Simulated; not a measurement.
`C[SiH2]C1=NC1` → `[SiH3]C1=NC1` + `[CH2]` (triplet) at 400 K and 1 bar (formal loss of a carbene).

Isolated molecules relaxed with PBE0-D4/def2-TZVP; ΔE leaves out vibrations. CCSD(T)/CBS adds triple-zeta CCSD(T) − MP2 to the extrapolated MP2 energy (def2 sets, frozen cores). This one scheme is used for every species. Triplets are unrestricted, without spin–orbit coupling. Each species was taken in one conformer, which may not be the lowest.

| species | CCSD(T)/CBS energy (Eh) | H − E (kJ/mol) | S (J/(mol·K)) |
| --- | --- | --- | --- |
| `C[SiH2]C1=NC1` | -462.08447 | 269.7 | 380.0 |
| `[SiH3]C1=NC1` | -422.80550 | 186.0 | 332.2 |
| `[CH2]` (triplet) | -39.09499 | 59.0 | 205.7 |

H − E and S are ideal-gas, rigid-rotor, harmonic terms from PBE0-D4/def2-TZVP, for one conformer and one mirror image of each species, with the whole ground term of open shells counted as degenerate. 1 Eh = 2625.50 kJ/mol, R = 8.31446 J/(mol·K).

Problem. By hand: ΔE, ΔH, ΔS and ΔG.

Solution. ΔE = (-422.80550) + (-39.09499) − (-462.08447) = 0.18398 Eh = 483.0 kJ/mol. Δ(H − E) = 186.0 + 59.0 − 269.7 = -24.7, so ΔH = 458.3 kJ/mol. ΔS = 332.2 + 205.7 − 380.0 = 157.9 J/(mol·K). ΔG = 458.3 − 400 × (157.9)/1000 = 395.1 kJ/mol.

Problem. By hand: the equilibrium constant, and the temperature at which ΔG would vanish if ΔH and ΔS stayed fixed.

Solution. log₁₀ K = −ΔG/(RT ln 10) = -51.6. ΔG = 0 at ΔH/ΔS = 2902 K, far beyond where these terms or the molecules hold.

The number of gas molecules changes by +1, which sets the sign of ΔS. A doubt of 5 kJ/mol in ΔE shifts log₁₀ K by 0.7 here. Other conformers and mirror images would add mixing entropy, several J/(mol·K) or more a flexible species. A triplet takes part, so the spin changes. These are equilibria of isolated gas molecules and say nothing of rates. Largest T1 diagnostic: 0.012 (customary marks: 0.02 for closed shells, 0.045 for open ones).

Wall times of runs on species here (3 to 12 atoms): PBE0-D4/def2-TZVP relaxation (3 runs), 2.4 to 20 s each; PBE0-D4/def2-TZVP vibrational analysis (3 runs), 1.9 s to 2.5 min each. They ran on 2 to 4 threads of various AMD EPYC, Arm Neoverse and Intel Xeon processors. The hosts were shared with other jobs. The program was a development build.
